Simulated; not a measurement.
Consider the substitution at a C–Si bond: `C=C[Si](O)(O)C=C` + `BS` → `BSC=C` + `C=C[SiH](O)O`.

Computed with an electronic-structure code on PBE0-D4/def2-TZVP structures; ΔE is electronic, products minus reactants. CBS: MP2 limit from def2 TZ/QZ plus the TZ coupled-cluster correction, frozen cores. This one scheme is used for every species. DFT in def2-TZVPP. One conformer a species, not always the lowest.

`C=C[Si](O)(O)C=C`:

Z-matrix (Å, degrees):
```
Si
C 1 1.852
O 1 1.648 2 104.5
O 1 1.647 2 111.9 3 -120.9
C 1 1.854 2 112.8 3 122.4
C 2 1.331 1 123.5 3 -7.9
H 2 1.089 1 118.3 3 172.3
H 3 0.958 1 117.2 2 163.1
H 4 0.959 1 116.8 2 57.8
C 5 1.331 1 122.8 2 -25.1
H 5 1.090 1 119.0 2 154.7
H 6 1.086 2 121.2 1 0.1
H 6 1.087 2 122.2 1 179.8
H 10 1.087 5 122.4 1 -179.6
H 10 1.087 5 121.5 1 0.7
```

`BS`:

```xyz
5

B    -0.440    0.095   -0.365
S     0.276   -0.130    1.232
H    -1.617    0.281   -0.385
H     0.223    0.060   -1.353
H     1.558   -0.306    0.871
```

`BSC=C`:

Cartesian coordinates in Å:
```
B -0.887 1.735 0.804
S 0.620 0.908 0.449
C 0.137 -0.609 -0.290
C 1.017 -1.514 -0.693
H -1.936 1.233 0.537
H -0.787 2.804 1.319
H -0.934 -0.753 -0.395
H 2.085 -1.364 -0.586
H 0.684 -2.440 -1.146
```

`C=C[SiH](O)O`:

Cartesian coordinates in Å:
```
C 0.743 -1.698 0.315
C 0.497 -0.501 0.842
Si -0.594 0.759 0.039
O -1.052 0.077 -1.386
O 0.180 2.197 -0.156
H 1.395 -2.421 0.799
H 0.298 -2.001 -0.628
H 0.968 -0.248 1.791
H -1.776 1.123 0.856
H -1.706 0.544 -1.907
H 1.047 2.170 -0.564
```

```
          level  ΔE (kJ/mol)  difference from CCSD(T)/CBS
        PBE0-D4         35.2                         -3.8
        ωB97M-V         41.2                          2.2
         B2PLYP         34.6                         -4.4
         r2SCAN         32.7                         -6.3
  HF/def2-TZVPP         41.4                          2.4
 MP2/def2-TZVPP         37.8                         -1.2
CCSD/def2-TZVPP         42.9                          3.9
 MP2/def2-QZVPP         36.3                         -2.7
   HF/CBS(def2)         40.8                          1.8
 CCSD/CBS(def2)         40.6                          1.6
    CCSD(T)/CBS         39.0                            0
```

Largest T1 diagnostic among the species: 0.015.

The D4 term adds +5.2 kJ/mol with B3LYP and +3.4 kJ/mol with PBE0; it sums over pairs of atoms, weighted by their polarisabilities, and B3LYP, whose exchange is more repulsive, gets the larger term. From PBE to PBE0 (25 % exact exchange), in def2-TZVPP and without D4, ΔE moves by +4.6 kJ/mol.

B3LYP here is the variant with VWN-RPA as its local correlation; programs differ in this.

CCSD(T)/CBS has its own doubt, a few kJ/mol and more with outer-core shells, so smaller differences from it don't rank the levels.

Wall-clock times of runs on species here (5 to 15 atoms): PBE0-D4/def2-TZVPP single point (4 runs), 0.55 to 2.6 s each on 2 to 4 threads, plus one NVIDIA H100 GPU for one of the runs; wB97M-V/def2-TZVPP single point (4 runs), 2.1 to 9.5 s each on 2 to 4 threads, plus one NVIDIA H100 GPU for one of the runs; CCSD(T)/def2-QZVPP single point, 12 s on 2 threads; MP2/def2-QZVPP single point (3 runs), 4.2 to 20 s each on 2 to 4 threads, plus one NVIDIA H100 GPU for one of the runs; CCSD(T)/def2-TZVPP single point (4 runs), 1.5 s to 2.3 min each on 2 to 4 threads, plus one NVIDIA H100 GPU for one of the runs; PBE0-D4/def2-TZVP vibrational analysis (3 runs), 8 s to 2.1 min each on 2 to 4 threads. They ran on various AMD EPYC and Arm Neoverse processors. The hosts and some GPUs were shared, so the times are rough. The program was a development build.
